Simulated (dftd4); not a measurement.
CHCl₂, charge +1, singlet, at a GFN2-xTB geometry (a state made from the parent by changing its charge); D4 for tpssh (dftd4).

The dftd4 input:
```
$ dftd4 mol.xyz --func tpssh --charge 1 --json dftd4.json --noedisp --grad

# file mol.xyz
4

Cl    -1.43456791    -0.16093157     0.09373424
C     -0.00371630     0.60436866    -0.03275166
Cl     1.43649532    -0.15251592    -0.07674804
H     -0.01046814     1.70239539    -0.09225541
```

Problem. What does dftd4 print? Leave out banner, timings and long lists.

Solution. 
```
                    ____  _____ _____     ____  _  _
      -------------|  _ \|  ___|_   _|---|  _ \| || |------------
     |             | | | | |_    | | ___ | | | | || |_           |
     |             | |_| |  _|   | ||___|| |_| |__   _|          |
     |             |____/|_|     |_|     |____/   |_|            |
     |             ===================================           |
     |            E. Caldeweyher, S. Ehlert & S. Grimme          |
     |          Mulliken Center for Theoretical Chemistry        |
     |                    University of Bonn                     |
      -----------------------------------------------------------

Rational (Becke-Johnson) damping: tpssh-D4-ATM
---------------------
  s6         1.0000
  s8         1.8590
  s9         1.0000
  a1         0.4429
  a2         4.6023
 alp        16.0000
--------------------

Dispersion energy:      -3.0635409515509E-03 Eh

Gradient norm:           2.4985562829990E-04 Eh/a0
--------------------------------------------------
     #    Z           dE/dx      dE/dy      dE/dz
--------------------------------------------------
     1   17 Cl   -1.730E-04 -1.432E-05  1.103E-05
     2    6 C     8.469E-08 -1.377E-05  7.463E-07
     3   17 Cl    1.732E-04 -1.330E-05 -9.530E-06
     4    1 H    -2.545E-07  4.139E-05 -2.243E-06
--------------------------------------------------

Virial:
--------------------------------------------------
      component           x          y          z
--------------------------------------------------
          x       9.391E-04  1.981E-06 -5.572E-05
          y       1.981E-06  1.256E-04 -6.970E-06
          z      -5.572E-05 -6.970E-06  3.680E-06
--------------------------------------------------

[Info] Dispersion results written to 'dftd4.txt'
[Info] JSON dump of results written to 'dftd4.json'
```
